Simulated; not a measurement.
U87+, configuration [He] 2s2 2p1 (the NIST ground configuration). All-electron calculation, non-relativistic Kohn-Sham, LDA (Slater exchange, Perdew-Wang correlation), spin-unpolarised, spherical densities, point nucleus; relativity is left out, which matters for an element this heavy. Program: a radial shooting solver on a logarithmic mesh with Libxc functionals.

Normalised radial functions P(r) = r R(r), r in bohr:

```
   r/bohr * 1s, o 2s, + 2p (the largest magnitude, 6.98, reaches the edge; | marks zero, & curves that meet)
 0.000547                             +o  *
0.0007295                             + o  *
 0.000973                             + o   *
 0.001287                             +  o    *
 0.001717                             +  o      *
  0.00229                             +   o        *
 0.003055                             +    o          *
 0.004074                             |+    o            *
  0.00539                             |+     o              *
  0.00719                             | +     o                *
 0.009589                             |   +   o                  *
  0.01279                             |     +o                   *
  0.01706                             |   o   +               *
  0.02275                            o|          +       *
   0.0301                      o      |            *+
  0.04015                o            |      *        +
  0.05355             o               |  *            +
  0.07142              o              |*          +
  0.09526                   o         *       +
    0.126                        o    *  +
   0.1681                            o*+
   0.2242                             &
```

1s: eigenvalue -111359 eV, 0 radial nodes, <r> = 0.0164 bohr, 90 % of the charge inside 0.0291 bohr. 2s: eigenvalue -26909 eV, 1 radial node at r = 0.0219 bohr, <r> = 0.0665 bohr, 90 % of the charge inside 0.101 bohr. 2p: eigenvalue -26668 eV, 0 radial nodes, <r> = 0.0558 bohr, 90 % of the charge inside 0.0893 bohr.

The run behind this needed 0.03 s of wall time on one thread (processor not recorded).
